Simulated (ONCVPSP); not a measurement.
## Debugging a pseudopotential input (astatine, ONCVPSP 4.0.1)

Command:

```bash
oncvpsp.x < At.dat > At.out
```

Input:

```
# ATOM AND REFERENCE CONFIGURATION
# atsym  z   nc   nv     iexc    psfile
  At 85.00   12    3        4      cpi
#
#   n    l    f
    1    0    2.00
    2    0    2.00
    2    1    6.00
    3    0    2.00
    3    1    6.00
    3    2   10.00
    4    0    2.00
    4    1    6.00
    4    2   10.00
    4    3   14.00
    5    0    2.00
    5    1    6.00
    5    2   10.00
    6    0    2.00
    6    1    4.75
#
# PSEUDOPOTENTIAL AND OPTIMIZATION
# lmax
    2
#
#   l,   rc,      ep,       ncon, nbas, qcut
    0    1.45    0.00    3    8    4.00
    1    1.95    0.00    4    9    4.00
    2    1.50    0.00    4    9   10.00
#
# LOCAL POTENTIAL
# lloc, lpopt,  rc(5),   dvloc0
    4    5    1.40    0.00
#
# VANDERBILT-KLEINMAN-BYLANDER PROJECTORs
# l, nproj, debl
    0    2    2.50
    1    2    2.40
    2    3    1.00
#
# MODEL CORE CHARGE
# icmod, fcfact, rcfact
    0    0.00    0.00
#
# LOG DERIVATIVE ANALYSIS
# epsh1, epsh2, depsh
   -3.00    5.00    0.02
#
# OUTPUT GRID
# rlmax, drl
    6.00    0.01
#
# TEST CONFIGURATIONS
# ncnf
    4
# nvcnf
#   n    l    f
    3
    5    2   10.00
    6    0    2.00
    6    1    5.00
#
    3
    5    2   10.00
    6    0    2.00
    6    1    4.00
#
    3
    5    2   10.00
    6    0    2.00
    6    1    3.00
#
    3
    5    2    9.00
    6    0    2.00
    6    1    5.00
#
```

This is an input that runs to its end, with one change: psfile typed as cpi. The unchanged file is no sound one. Note: ghosts flagged at negative energy: s at -124.9 eV; GHOST(+) flagged for p at 39.1 eV, s at 379.8 eV. A true bound ghost makes a file unfit for plane-wave use.

Q: How does the run end?

A: The program refuses the input: "test_data: psfile must == psp8 or upf or both".

```
ONCVPSP  (Optimized Norm-Conservinng Vanderbilt PSeudopotential)
scalar-relativistic version 4.0.1

test_data: psfile must == psp8 or upf or both
ERROR: test_data found   1 ERROR; stopping
```
